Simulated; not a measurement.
Reactions of CH2BrNO (`N=C(O)Br`).

Isolated molecules relaxed with PBE0-D4/def2-TZVP; ΔE leaves out vibrations. CCSD(T)/CBS adds triple-zeta CCSD(T) − MP2 to the extrapolated MP2 energy (def2 sets, frozen cores). This one scheme is used for every species, atoms too. Functionals use def2-TZVPP. Open shells (•) are unrestricted, without spin–orbit coupling. Spin–orbit coupling would lower the free atoms: a little for C, O; clearly for Br. Elements past krypton have def2 core potentials. Bonds to Br, I are less sure, by a few kJ/mol each and by 10 to 20 or more in all where they break to atoms, as the def2 sets lack core-valence functions. Scalar relativity is left out up to krypton. One conformer a species, not always the lowest.

```csv
reaction,PBE-D4 (eV),r2SCAN-D4 (eV),CCSD(T)/CBS(def2) (eV)
`N=C(O)Br` + HCl → `N=C(Cl)Br` + H₂O,0.11,0.16,0.09
`N=C(O)Br` → Br• + C• + 2 H• + N• + O•,23.79,22.62,22.50
`N=C(O)Br` + HI → `N=C(Br)I` + H₂O,0.01,0.09,-0.07
`N=C(O)Br` + H–F → `N=C(O)F` + HBr,-0.33,-0.44,-0.28
`N=C(O)Br` + HCl → `N=C(O)Cl` + HBr,-0.26,-0.29,-0.24
```

Largest T1 diagnostic: 0.013, for `N=C(O)F`.

Wall times of runs on species here (2 to 6 atoms): PBE-D4/def2-TZVPP single point (10 runs), 0.2 to 2.4 s each; PBE0-D4/def2-TZVP vibrational analysis (10 runs), 0.8 to 86 s each. They ran on 2 threads of various AMD EPYC, Arm Neoverse and Intel Xeon processors (where recorded). Some hosts were shared with other jobs. The program was a development build.
